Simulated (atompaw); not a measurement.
# How hard is this Tb (Z = 65) PAW (atompaw) potential?

Tb, PAW, made with atompaw 4.2.0.5 (PBE, scalar-relativistic). Core [Kr] 4d10 4f8, reference 5s2 5p6 5d1 6s2 6p0. Waves: 5s (bound); 6s (bound); 5p (bound); 6p (bound, empty); 5d (bound); 5d channel at 0.8 Ry. Local part: bessel scheme, radius 2.45 bohr. Core correction: smooth core density matched at 2.10 bohr. Augmentation charge: gaussian compensation charge, radius 2.45 bohr; PAW radius 2.50 bohr; waves and projectors: bloechl.

The pseudo-atom Hamiltonian at the reference potential is diagonalised in spherical Bessel functions j_l(qr) that vanish at 20 bohr, with q² up to the cutoff. All-electron valence levels (Ry): 5s -3.7686, 6s -0.3083, 5p -2.0498, 6p -0.0979, 5d -0.1781.

Problem. How do the lowest levels (Ry) of each channel move with the cutoff, and are there ghosts?

Solution.

| cutoff (Ry) | s #1 | s #2 | s #3 | p #1 | p #2 | d #1 | f #1 | Σ f·Δε (mRy) |
| --- | --- | --- | --- | --- | --- | --- | --- | --- |
| 8 | -3.6412 | -0.3011 | 0.0003 | -1.8266 | -0.0806 | -0.1369 | 0.0963 | 1649.4 |
| 12 | -3.7465 | -0.3077 | -0.0006 | -1.9873 | -0.0926 | -0.1703 | 0.0963 | 428.4 |
| 18 | -3.7670 | -0.3083 | -0.0007 | -2.0423 | -0.0972 | -0.1776 | 0.0963 | 48.7 |
| 21 | -3.7681 | -0.3083 | -0.0007 | -2.0471 | -0.0976 | -0.1780 | 0.0963 | 17.7 |
| 30 | -3.7686 | -0.3083 | -0.0007 | -2.0497 | -0.0979 | -0.1781 | 0.0963 | 0.6 |
| 40 | -3.7686 | -0.3083 | -0.0007 | -2.0498 | -0.0979 | -0.1781 | 0.0963 | 0.0 |
| 400 | -3.7686 | -0.3083 | -0.0007 | -2.0498 | -0.0979 | -0.1781 | 0.0963 | 0.0 |

Result: no extra level below or beside the all-electron valence levels (s, p, d, f tested); 10 mRy is reached at 25 Ry and 1 mRy at 30 Ry.

Time and hardware: the atompaw run behind this took 17 s of wall time on one thread (processor not recorded).
